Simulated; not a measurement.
Program: an electronic-structure code. Geometries: PBE0-D4/def2-TZVP. ΔE: electronic, gas phase. CCSD(T)/CBS is the MP2 limit (def2-TZVPP, def2-QZVPP) plus CCSD(T) − MP2 in def2-TZVPP, frozen cores. Functionals use def2-TZVPP. B3LYP here is the variant with VWN-RPA as its local correlation; programs differ in this. One conformer a species, not always the lowest.

`S[SiH2]CCl` + `C=C[O][AlH2]` → `[AlH2][O][SiH2]S` + `C=CCCl`  (formal exchange of groups at the Si–C bond)

| level | ΔE (kcal/mol) |
| --- | --- |
| r2SCAN-D4 | -36.8 |
| PBE0-D4 | -35.6 |
| B3LYP-D4 | -37.3 |
| PBE-QIDH | -38.3 |
| B3LYP | -37.1 |
| CCSD(T)/def2-TZVPP | -39.1 |
| HF/def2-QZVPP | -42.3 |
| HF/CBS(def2) | -42.3 |

Question: What does CCSD(T)/CBS give? (Estimate.)

Answer: the program gave: -39.5 kcal/mol. The listed levels differ from it by 2.7, 3.9, 2.2, 1.2, 2.4, 0.4, -2.8, -2.8 kcal/mol.

Question: What do rigid-rotor, harmonic-oscillator terms from PBE0-D4/def2-TZVP frequencies (298.15 K, 1 bar) make of the CCSD(T)/CBS value? (An estimate is asked.)

Answer: the program gave: ΔZPE = +1.1 kcal/mol, ΔH = -38.5 kcal/mol, ΔS = 6 J/(mol·K), ΔG = -39.0 kcal/mol. Modes under 50 cm⁻¹ make the entropy rough.

Largest T1 diagnostic among the species: 0.013.

In def2-TZVPP, CCSD(T) changes the Hartree–Fock value by +2.9 kcal/mol (the triples alone add +0.6 kcal/mol) and MP2 changes it by +1.6 kcal/mol. From BLYP to BHLYP (50 % exact exchange), in def2-TZVPP and without D4, ΔE moves by −4.1 kcal/mol.

CCSD(T)/CBS has its own doubt, a few kJ/mol and more with outer-core shells, so smaller differences from it don't rank the levels.

Wall times of runs on species here (9 atoms): PBE0-D4/def2-TZVPP single point (4 runs), 1.6 to 3.7 s each; B3LYP-D4/def2-TZVPP single point (4 runs), 2.5 to 6 s each; PBE0-D4/def2-TZVP relaxation (4 runs), 13 to 70 s each; PBE0-D4/def2-TZVP vibrational analysis (4 runs), 64 s to 2.3 min each. They ran on 2 to 4 threads of various Arm Neoverse and Intel Xeon processors. The hosts were shared with other jobs. The program was a development build.
